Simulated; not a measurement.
Ideal-gas functions of H5N2OY, SMILES `[NH2][Y]([NH2])[OH]` at 298.15 K and 1 bar, from a frequency run at PBE0-D4/def2-TZVP.

Molar mass 137.96 g/mol, point group C2v (symmetry number 2), electronic degeneracy 1, moments of inertia 118.798, 119.602, 238.401 u Å². Harmonic wavenumbers (cm⁻¹, unscaled): 61, 113, 118, 241, 297, 316, 381, 387, 436, 514, 523, 549, 565, 620, 1552, 1557, 3530, 3530, 3613, 3614, 4005.

Use S(trans) = R[1.5 ln M + 2.5 ln T − 1.1517]; rotational temperatures θ = 24.2544 K / I; S(rot) = R[ln(√π/σ · √(T³/θAθBθC)) + 1.5]; for each mode x = 1.438777 ν̃/T, S = R[x/(eˣ − 1) − ln(1 − e⁻ˣ)] and H = RT x/(eˣ − 1); 1 cm⁻¹ = 0.0119627 kJ/mol; R = 8.31446 J/(mol·K).

Question: By hand: the entropy, in J/(mol·K).

Answer: Translation 170.3. Rotation: θ = 0.2042, 0.2028, 0.1017 K, giving 105.3. Vibration, mode by mode: 18.51, 13.46, 13.11, 7.51, 6.00, 5.57, 4.33, 4.23, 3.51, 2.61, 2.52, 2.29, 2.15, 1.74, 0.04, 0.04, 0.00, 0.00, 0.00, 0.00, 0.00, in all 87.6. Electronic 0.0. Sum 363.2 J/(mol·K).

Question: By hand: H − E and G − E in kJ/mol, counted from the electronic energy.

Answer: Zero-point energy ½ × 26522 × 0.0119627 = 158.6; thermal vibration 14.2; translation, rotation and pV give 4 RT = 9.9. H − E = 182.7 kJ/mol, and G − E = 182.7 − 298.15 × 363.2/1000 = 74.4 kJ/mol.

Vibration gives 24 % of the entropy, 45.1 J/(mol·K) of it from the modes under 150 cm⁻¹: soft modes count most, and the harmonic formula is weakest for them. The sum counts one conformer and one mirror image; others add a mixing term.

Wall-clock times of runs on this molecule (9 atoms): PBE0-D4/def2-TZVP relaxation, 21 s; PBE0-D4/def2-TZVP vibrational analysis, 76 s. They ran on 4 threads of Arm Neoverse V1. The hosts were shared with other jobs. The program was a development build.
